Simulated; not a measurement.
Results of a calculation; reference values are marked as such.
Ra8+, configuration [Hg] (the NIST ground configuration).

Level of theory: scalar-relativistic Kohn-Sham, r2SCAN, spin-polarised, spherical densities, finite nucleus; meta-GGA in the generalised Kohn-Sham scheme; Fermi nuclear charge, rms radius 5.7211 fm (a radial shooting solver on a logarithmic mesh with Libxc functionals).

Energy parts (eV):
| part | energy |
|---|---|
| total | -678971.51 |
| kinetic | 784220.33 |
| electron-nucleus | -1699207.67 |
| Hartree | 247815.47 |
| exchange-correlation | -11799.64 |

Orbitals (lengths in bohr, moments of r in powers of bohr; r(max) is where P^2 peaks):
orbital  occ.  eigenvalue (eV)    r(max)
1s          2        -104340.6  0.008783
2s          2        -19290.19   0.05164
2p          6        -16273.41   0.04363
3s          2        -4871.907    0.1458
3p          6        -4021.049    0.1474
3d         10        -3228.566    0.1205
4s          2        -1276.364    0.3259
4p          6        -996.8106    0.3460
4d         10        -696.1892    0.3501
4f         14        -371.8668    0.3086
5s          2        -341.5232    0.6892
5p          6        -257.8260    0.7640
5d         10        -164.3261    0.8750
6s          2        -120.8744     1.450

The highest occupied level is 6s at -120.87 eV. The density falls to 0.001 e/bohr^3 at r = 2.75 bohr. The electron density at the nucleus is 4.847e+06 e/bohr^3 (large components only). Summed over all electrons, <r^2> = 27.52 bohr^2, which gives a Langevin (diamagnetic) susceptibility term of -21.8 x 10^-6 cm^3/mol. For comparison, the ionisation energy in NIST's Atomic Spectra Database is 124 eV (theoretical). In exact Kohn-Sham theory the highest level is minus the ionisation energy, but local and semilocal functionals leave it too shallow, through self-interaction and a potential that decays too fast; potentials with the right tail come closer.

Beside tabulated values, note that scalar-relativistic runs lack spin-orbit coupling.

Cost: the calculation behind this needed 0.24 s of wall time on one thread (processor not recorded).
